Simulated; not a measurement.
Isolated molecules relaxed with PBE0-D4/def2-TZVP; ΔE leaves out vibrations. CBS: MP2 limit from def2 TZ/QZ plus the TZ coupled-cluster correction, frozen cores. DFT in def2-TZVPP. B3LYP here is the variant with VWN-RPA as its local correlation; programs differ in this. For Ge outer-core shells are correlated without core-valence functions, which leaves a few kJ/mol of doubt a bond. Scalar relativity is left out up to krypton. One conformer a species, not always the lowest.

`Cl[CH2][GeH3]` + `CC[SiH3]` → `CC([SiH3])CCl` + GeH₄  (formal exchange of groups at a C–Ge bond)

| level | ΔE (kcal/mol) | difference from CCSD(T)/CBS |
| --- | --- | --- |
| PBE-D4 | 1.9 | -0.7 |
| PBE0-D4 | 2.0 | -0.6 |
| B3LYP-D4 | 2.2 | -0.4 |
| ωB97M-V | 2.1 | -0.5 |
| B2PLYP | 3.2 | 0.6 |
| PBE | 3.0 | 0.4 |
| r2SCAN | 2.4 | -0.2 |
| PBE0 | 2.9 | 0.3 |
| B3LYP | 3.9 | 1.3 |
| HF/def2-TZVPP | 3.9 | 1.3 |
| MP2/def2-TZVPP | 2.3 | -0.3 |
| SCS-MP2/def2-TZVPP | 2.7 | 0.1 |
| MP2/def2-QZVPP | 2.4 | -0.2 |
| HF/CBS(def2) | 3.8 | 1.2 |
| MP2/CBS(def2) | 2.6 | 0.0 |
| CCSD/CBS(def2) | 3.1 | 0.5 |
| CCSD(T)/CBS | 2.6 | 0 |

Largest T1 diagnostic among the species: 0.012.

The D4 term adds −1.7 kcal/mol with B3LYP and −1.0 kcal/mol with PBE0; it sums over pairs of atoms, weighted by their polarisabilities, and B3LYP, whose exchange is more repulsive, gets the larger term. In def2-TZVPP, CCSD(T) changes the Hartree–Fock value by −1.7 kcal/mol (the triples alone add −0.5 kcal/mol) and MP2 changes it by −1.7 kcal/mol.

CCSD(T)/CBS has its own doubt, a few kJ/mol and more with outer-core shells, so smaller differences from it don't rank the levels.

Wall times of runs on species here (5 to 14 atoms): PBE-D4/def2-TZVPP single point (4 runs), 0.8 to 3 s each on 2 to 4 threads; B97M-V/def2-TZVPP single point (3 runs), 2.3 to 11 s each on 2 threads; MP2/def2-QZVPP single point (3 runs), 20 to 34 s each on 2 to 4 threads; PBE0-D4/def2-TZVP vibrational analysis (3 runs), 17 s to 1.7 min each on 2 threads. They ran on Arm Neoverse V1 or Arm Neoverse V2 (where recorded). Some hosts were shared with other jobs. The program was a development build.
